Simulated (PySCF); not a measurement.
**Continuum solvent and chemical shifts**

Atoms are numbered as in `[CH3:1][O:2][c:3]1[cH:4][cH:5][c:6]([B:7]([OH:8])[OH:9])[cH:10][cH:11]1` (H(Xn): hydrogen on atom n).

GIAO PBE0/pcSseg-1 in PySCF 2.14 on one PBE0-D3(BJ)/def2-SVP conformer, non-relativistic, equivalent nuclei averaged. Solvents enter as an IEF-PCM continuum (benzene with ε = 2.3, water with ε = 78.4) around the gas-phase geometry. Shifts are referred to TMS, BF3·OEt2 computed in the same medium.

In benzene, δ in ppm: C3 167.9, C5/C10 141.5, C6 125.2, C4/C11 117.3, C1 54.6, B7 27.2, H(C5)/H(C10) 7.83, H(C4)/H(C11) 6.97, H(O8)/H(O9) 4.43, H(C1) 3.77. Dipole moment 3.28 D.

Question: How does each δ change in the more polar medium?

Answer: 
| atoms | environment | Δδ, water |
| --- | --- | --- |
| C3 | aromatic carbon bearing oxygen | +0.9 |
| C5/C10 | aromatic CH | +1.0 |
| C6 | substituted aromatic carbon | +0.1 |
| C4/C11 | aromatic CH | +1.0 |
| C1 | methyl carbon bonded to O | +0.9 |
| B7 | boron bonded to C, 2 O | +0.4 |
| H(C5)/H(C10) | hydrogen on an aromatic CH | +0.14 |
| H(C4)/H(C11) | hydrogen on an aromatic CH | +0.16 |
| H(O8)/H(O9) | hydrogen on an oxygen bonded to B | +0.47 |
| H(C1) | hydrogen on a methyl carbon bonded to O | +0.11 |

Changes are relative to benzene. The dipole moment becomes 3.98 D in water.

Question: Which nuclei move most (in ppm), and what does the model miss?

Answer: C3 (aromatic carbon bearing oxygen, +0.9 ppm) and C5/C10 (aromatic CH, +1.0 ppm) and C4/C11 (aromatic CH, +1.0 ppm) and C1 (methyl carbon bonded to O, +0.9 ppm) in water. A continuum only polarises the solute; specific hydrogen bonds, the anisotropy of aromatic solvents and changes of geometry or conformer are outside it.

Run times: of two timed runs behind this (PBE0/pcSseg-1 NMR shielding; inputs of 20 atoms), the shorter took 40 s of wall time and the longer 44 s, on one thread of Arm Neoverse V2. The hosts were shared with other jobs.
